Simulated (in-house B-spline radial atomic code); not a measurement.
Ionising Fm⁷⁰⁺ with different functionals

Computed with an all-electron radial atomic-structure program (B-spline basis): scalar-relativistic (spin-free X2C) Hamiltonian, Fermi nucleus of rms radius 5.88517 fm, spin-polarised at highest spin, spherical fractional occupations for the functionals, the average over the highest-spin determinants for Hartree-Fock. The ionisation energy is the difference of two self-consistent energies, [Ar] 3d10 4s2 → [Ar] 3d10 4s1, without Breit or QED terms; ε is the level of the shell that loses the electron (its least bound occupied spin orbital). There is no spin-orbit coupling in this Hamiltonian.

| method | rung | ΔSCF (eV) | -ε(4s) (eV) |
| --- | --- | --- | --- |
| Hartree-Fock | Hartree-Fock | 5773.0 | 5773.4 |
| RPBE | GGA | 5785.9 | 5742.2 |
| PW91 | GGA | 5787.7 | 5744.5 |
| revTPSS | meta-GGA | 5781.3 | 5740.5 |
| SCAN | meta-GGA | 5778.4 | 5743.0 |
| M06-L | meta-GGA | 5776.3 | 5739.4 |
| r2SCAN0 | global hybrid | 5776.9 | 5749.7 |

(1) How do they compare with the NIST value?

Answers

(1) NIST lists 5760 eV ± 60 (tabulated theory, ground level to ground level). Errors run from +13.0 to +27.7 eV; all lie within about twice that uncertainty, so the table can't rank the methods. Hartree-Fock also lacks correlation.

Time and hardware: 7 timed runs behind this needed 0.17 to 2.2 s of wall time each (median 0.29 s), on one thread (processor not recorded).
